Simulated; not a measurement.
Reactions of `[OH][GeH]([Cl])[GeH3]`.

Gas-phase electronic energies from the program, PBE0-D4/def2-TZVP geometries. CCSD(T)/CBS is the MP2 limit (def2-TZVPP, def2-QZVPP) plus CCSD(T) − MP2 in def2-TZVPP, frozen cores. This one scheme is used for every species, atoms too. Double bonds are as drawn, so ΔE can hold a change between cis and trans. Functionals use def2-TZVPP. No spin–orbit coupling; open shells (•) take unrestricted orbitals. Spin–orbit coupling would lower the free atoms: a little for Cl. Bonds to Ge are less sure, by a few kJ/mol each and by 10 to 20 or more in all where they break to atoms, as the def2 sets lack core-valence functions. Scalar relativity is left out up to krypton. One conformer a species, not always the lowest.

```tsv
reaction	r2SCAN-D4 (kJ/mol)	ωB97M-V (kJ/mol)
`[OH][GeH]([Cl])[GeH3]` + `CO[SiH2]C` → `C[SiH2][O][GeH3]` + `[CH3][GeH]([OH])[Cl]`	-100	-103
`[OH][GeH]([Cl])[GeH3]` + H₂ → `[OH][GeH2][GeH3]` + HCl	75	71
`[OH][GeH]([Cl])[GeH3]` + GeH₄ → `[OH][GeH]([GeH3])[GeH3]` + HCl	60	60
`[OH][GeH]([Cl])[GeH3]` + `F/C=C/Cl` → `[OH][GeH]([Cl])[Cl]` + `F/C=[CH]/[GeH3]`	-111	-114
`[OH][GeH]([Cl])[GeH3]` + H₂ → `[Cl][GeH2][GeH3]` + H₂O	20	14
`[OH][GeH]([Cl])[GeH3]` → `[Cl][GeH3]` + `[OH][GeH]`	158	137
`[OH][GeH]([Cl])[GeH3]` → `[Cl][GeH][GeH3]`• + `[OH]`•	419	431
`[OH][GeH]([Cl])[GeH3]` → GeH₄ + `[OH][Ge][Cl]`	68	52
`[OH][GeH]([Cl])[GeH3]` → Cl• + `[OH][GeH][GeH3]`•	412	418
`[OH][GeH]([Cl])[GeH3]` + `O[SiH](Cl)O[Si](O)(F)F` → `[OH][GeH]([OH])[GeH3]` + `O[SiH](Cl)O[Si](F)(F)Cl`	79	78
```

Q: Give the CCSD(T)/CBS values in the same order. (An estimate is asked.)

A: Computed: -108, 69, 54, -115, 12, 146, 446, 61, 426, 76 kJ/mol.

Largest T1 diagnostic: 0.016, for `[OH][GeH]`.

Wall times of runs on species here (2 to 12 atoms): CCSD(T)/def2-QZVPP single point (7 runs), 0.15 to 33 s each on 2 threads, plus one NVIDIA H100 GPU for 2 of the runs; PBE0-D4/def2-TZVP vibrational analysis (19 runs), 0.15 s to 2.8 min each on 2 to 4 threads, plus one NVIDIA H100 GPU for one of the runs. They ran on various AMD EPYC, Arm Neoverse and Intel Xeon processors (where recorded). Some hosts and some GPUs were shared, and the program was a development build.
